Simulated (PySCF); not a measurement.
Isomers of C6H11OPS.

All values: PBE0/pcSseg-1 (PySCF) at PBE0-D3(BJ)/def2-SVP geometries, gas phase, one conformer each.

(1) Rank by the lowest IAO charge on any atom, lowest value first.
A. `[CH3:1][C:2](=[O:3])[P:4]1[CH2:5][CH2:6][S:7][CH2:8][CH2:9]1` with C1–C2–P4–C5 -53°, C2–P4–C5–C6 -161°, P4–C5–C6–S7 69°, C5–C6–S7–C8 -62°, C6–S7–C8–C9 61°
B. `[CH3:1][S:2][CH2:3][P:4]1(=[O:5])[C:6]([CH3:7])=[C:8]1[CH3:9]` with C1–S2–C3–P4 46°, S2–C3–P4–O5 41°
C. `[CH3:1][O:2][C:3]1=[CH:4][CH2:5][P@@:6]([CH3:7])(=[S:8])[CH2:9]1` with C1–O2–C3–C4 -1°, C3–C4–C5–P6 17°, C4–C5–P6–C7 82°, C5–P6–C9–C3 22°, O2–C3–C9–P6 163°
D. `[CH3:1]/[CH:2]=[CH:3]/[P@H:4](=[S:5])[CH2:6][C:7]([CH3:8])=[O:9]` with C2–C3–P4–S5 1°, C3–P4–C6–C7 -167°, P4–C6–C7–C8 -94°

(2) Rank by HOMO–LUMO gap, lowest first.
A. `[CH3:1][C:2](=[O:3])[P:4]1[CH2:5][CH2:6][S:7][CH2:8][CH2:9]1` with C1–C2–P4–C5 -53°, C2–P4–C5–C6 -161°, P4–C5–C6–S7 69°, C5–C6–S7–C8 -62°, C6–S7–C8–C9 61°
B. `[CH3:1][S:2][CH2:3][P:4]1(=[O:5])[C:6]([CH3:7])=[C:8]1[CH3:9]` with C1–S2–C3–P4 46°, S2–C3–P4–O5 41°
C. `[CH3:1][O:2][C:3]1=[CH:4][CH2:5][P@@:6]([CH3:7])(=[S:8])[CH2:9]1` with C1–O2–C3–C4 -1°, C3–C4–C5–P6 17°, C4–C5–P6–C7 82°, C5–P6–C9–C3 22°, O2–C3–C9–P6 163°

(3) Rank by LUMO energy, highest first.
A. `[CH3:1][S:2][CH2:3][P:4]1(=[O:5])[C:6]([CH3:7])=[C:8]1[CH3:9]` with C1–S2–C3–P4 46°, S2–C3–P4–O5 41°
B. `[CH3:1][O:2][C:3]1=[CH:4][CH2:5][P@@:6]([CH3:7])(=[S:8])[CH2:9]1` with C1–O2–C3–C4 -1°, C3–C4–C5–P6 17°, C4–C5–P6–C7 82°, C5–P6–C9–C3 22°, O2–C3–C9–P6 163°
C. `[CH3:1][C:2](=[O:3])[P:4]1[CH2:5][CH2:6][S:7][CH2:8][CH2:9]1` with C1–C2–P4–C5 -53°, C2–P4–C5–C6 -161°, P4–C5–C6–S7 69°, C5–C6–S7–C8 -62°, C6–S7–C8–C9 61°
D. `[CH3:1]/[CH:2]=[CH:3]/[P@H:4](=[S:5])[CH2:6][C:7]([CH3:8])=[O:9]` with C2–C3–P4–S5 1°, C3–P4–C6–C7 -167°, P4–C6–C7–C8 -94°

Answers

(1) B (-0.888 e), C (-0.650 e), D (-0.608 e), A (-0.469 e).

(2) A (5.70 eV), B (5.98 eV), C (6.63 eV).

(3) B (0.28 eV), A (-0.39 eV), C (-0.90 eV), D (-1.10 eV).

All values together:

```csv
SMILES,μ (D),HOMO (eV),LUMO (eV),lowest IAO charge (e),highest IAO charge (e),lowest Hirshfeld charge (e),highest Hirshfeld charge (e)
CSCP1(=O)C(C)=C1C,5.29,-6.37,-0.39,-0.888 (O),+1.439 (P),-0.396 (O),+0.363 (P)
COC1=CC[P@@](C)(=S)C1,5.78,-6.35,0.28,-0.650 (C),+1.098 (P),-0.349 (S),+0.352 (P)
CC(=O)P1CCSCC1,2.37,-6.60,-0.90,-0.469 (C),+0.424 (P),-0.223 (O),+0.132 (P)
C/C=C/[P@H](=S)CC(C)=O,4.69,-6.76,-1.10,-0.608 (S),+0.973 (P),-0.299 (S),+0.324 (P)
```

Conformers: `[CH3:1][S:2][CH2:3][P:4]1(=[O:5])[C:6]([CH3:7])=[C:8]1[CH3:9]` with C1–S2–C3–P4 46°, S2–C3–P4–O5 41°; `[CH3:1][O:2][C:3]1=[CH:4][CH2:5][P@@:6]([CH3:7])(=[S:8])[CH2:9]1` with C1–O2–C3–C4 -1°, C3–C4–C5–P6 17°, C4–C5–P6–C7 82°, C5–P6–C9–C3 22°, O2–C3–C9–P6 163°; `[CH3:1][C:2](=[O:3])[P:4]1[CH2:5][CH2:6][S:7][CH2:8][CH2:9]1` with C1–C2–P4–C5 -53°, C2–P4–C5–C6 -161°, P4–C5–C6–S7 69°, C5–C6–S7–C8 -62°, C6–S7–C8–C9 61°; `[CH3:1]/[CH:2]=[CH:3]/[P@H:4](=[S:5])[CH2:6][C:7]([CH3:8])=[O:9]` with C2–C3–P4–S5 1°, C3–P4–C6–C7 -167°, P4–C6–C7–C8 -94°.

Run times: 4 timed runs behind this (PBE0/pcSseg-1 NMR shielding; inputs of 20 atoms) needed 44 to 83 s of wall time each, on one thread of Arm Neoverse N1 or Arm Neoverse V2 (where recorded). Some hosts were shared, so the times are rough.
